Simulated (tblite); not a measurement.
C6H13As.
Geometry (GFN2-xTB, Å), atoms numbered from 1 in this order:
```xyz
20
C6H13As angstrom
C     -2.2338    0.3232   -0.8391
C     -1.0338   -0.6164   -0.7847
C     -0.5303   -0.8072    0.6466
C      0.0738    0.5052    1.1344
As     1.0163    1.3143   -0.4217
C      2.7305    0.3518   -0.1943
C      0.1302   -0.0404   -1.5866
H     -3.0146   -0.0033   -0.1548
H     -1.9307    1.3369   -0.5714
H     -2.6486    0.3487   -1.8449
H     -1.3356   -1.5889   -1.1933
H      0.2395   -1.5843    0.6382
H     -1.3357   -1.1475    1.3024
H      0.7596    0.3437    1.9689
H     -0.7111    1.1798    1.4844
H      2.5612   -0.6896    0.0738
H      3.3058    0.3876   -1.1188
H      3.3219    0.8253    0.5888
H     -0.2220    0.3944   -2.5246
H      0.8522   -0.8224   -1.8354
```

Method: GFN2-xTB as coded in tblite; computed harmonic values from a numerical Hessian at the method's own geometry, unscaled. The method is semi-empirical: single wavenumbers can be off by several per cent or more. One conformer, not necessarily the lowest.

Harmonic wavenumbers (cm⁻¹): 84.1, 145.4, 163.2, 201.6, 217.5, 275.7, 330.5, 371.1, 409.1, 520.5, 567.3, 593.6, 658.8, 755.5, 774.0, 817.1, 830.7, 858.2, 931.2, 963.2, 1016.5, 1027.8, 1055.3, 1079.1, 1118.8, 1157.9, 1206.0, 1212.2, 1256.3, 1292.8, 1305.1, 1325.1, 1342.1, 1409.7, 1453.4, 1461.7, 1465.7, 1468.7, 1490.8, 1499.6, 1506.1, 2902.9, 2933.6, 2936.0, 2947.0, 2955.2, 2958.4, 2964.9, 2983.9, 2987.0, 2988.5, 2992.0, 3021.9, 3028.5.

A = 3169, B = 1368, C = 1282 MHz; mass 160.023 u (most abundant isotopes); point group C1, symmetry number 1.

What is the zero-point energy?

½Σν̃ = 38109 cm⁻¹ = 455.89 kJ/mol.

Give the ideal-gas entropy at 298.15 K and 1 bar in the rigid-rotor, harmonic-oscillator model (classical rotation).

Translation 172.15, rotation 119.03, vibration 91.59: S = 382.8 J/(mol K).

And Cp and H(298.15 K) − H(0)?

Cp = 149.14 J/(mol K), of which vibrations give 115.88 (their classical limit is 54 R = 449.0); H(298.15 K) − H(0) = 25.83 kJ/mol without the zero-point energy, 15.91 from vibrations.

Which modes carry the vibrational entropy at 298.15 K?

84.1 cm⁻¹: 15.87; 145.4 cm⁻¹: 11.43; 163.2 cm⁻¹: 10.51; 201.6 cm⁻¹: 8.86; 217.5 cm⁻¹: 8.28; 275.7 cm⁻¹: 6.53 J/(mol K); the other 48 give 30.10 together.

What must be added to the electronic energy to get the Gibbs energy at 298.15 K and 1 bar?

ZPE + [H(298.15 K) − H(0)] − T·S = 455.89 + 25.83 − 114.12 = 367.60 kJ/mol.

Hindered rotation and anharmonicity are outside this model. Other conformers, if any are populated, would add a mixing term that is left out. The structure is chiral; the term R ln 2 for an equal mix with its mirror image is left out.

A run of the GFN2-xTB harmonic vibrations calculation behind this (20 atoms in its input) took 0.73 s on one thread of Arm Neoverse V1. The host was shared with other jobs, which can slow a run.
